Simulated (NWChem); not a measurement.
```tsv
	SMILES	formula	geometry optimised at
A	[SH][Sn][SH]	SnH2S2, singlet	PBE0/def2-SVP
B	Br[Si](Br)(Br)Br	SiBr4	PBE0/def2-SVP
C	C1C=N[SiH](N=1)Cl	C2H3ClN2Si	PBE0/def2-SVP
D	[F][Sn][Cl]	SnClF, singlet	PBE0/def2-SVP
```

Q: Rank by dipole moment, lowest first, as NWChem gives it at B3LYP/def2-TZVP; def2 core potentials past Kr. Flexible species stand in one conformer each, which need not be the lowest.

A: B (0.00 D), C (2.21 D), A (3.15 D), D (3.68 D)
